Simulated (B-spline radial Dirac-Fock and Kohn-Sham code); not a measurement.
**Magnetic form factor of the 5f shell of Pu⁴⁺**

System: Pu⁴⁺ in the configuration [Rn] 5f3 7p1 (not the ground configuration).

The computed values come from a radial atomic solver: Dirac-Fock densities. ⟨j_K⟩ is the integral of the 5f radial density with the spherical Bessel function j_K(4πsr), s = sin θ/λ.

| s (Å⁻¹) | ⟨j0⟩ | ⟨j2⟩ | ⟨j4⟩ | ⟨j6⟩ |
| --- | --- | --- | --- | --- |
| 0 | 1.0000 | 0.0000 | 0.0000 | 0.0000 |
| 0.05 | 0.9708 | 0.0116 | 0.0001 | 0.0000 |
| 0.1 | 0.8886 | 0.0434 | 0.0009 | 0.0000 |
| 0.15 | 0.7672 | 0.0877 | 0.0039 | 0.0001 |
| 0.2 | 0.6251 | 0.1347 | 0.0106 | 0.0006 |
| 0.25 | 0.4800 | 0.1758 | 0.0215 | 0.0018 |
| 0.3 | 0.3460 | 0.2052 | 0.0360 | 0.0042 |
| 0.35 | 0.2318 | 0.2205 | 0.0527 | 0.0082 |
| 0.4 | 0.1410 | 0.2222 | 0.0696 | 0.0138 |
| 0.45 | 0.0734 | 0.2126 | 0.0851 | 0.0207 |
| 0.5 | 0.0267 | 0.1948 | 0.0978 | 0.0286 |
| 0.6 | -0.0193 | 0.1465 | 0.1122 | 0.0448 |
| 0.7 | -0.0258 | 0.0967 | 0.1123 | 0.0586 |
| 0.8 | -0.0149 | 0.0555 | 0.1017 | 0.0675 |
| 0.9 | 0.0003 | 0.0261 | 0.0852 | 0.0709 |
| 1 | 0.0134 | 0.0079 | 0.0667 | 0.0694 |
| 1.1 | 0.0221 | -0.0016 | 0.0491 | 0.0643 |
| 1.2 | 0.0264 | -0.0049 | 0.0338 | 0.0569 |
| 1.4 | 0.0253 | -0.0019 | 0.0123 | 0.0397 |
| 1.6 | 0.0181 | 0.0047 | 0.0018 | 0.0240 |

Radial moments of the shell: ⟨r²⟩ = 1.607, ⟨r⁴⟩ = 4.541, ⟨r⁶⟩ = 20.92 in powers of bohr.
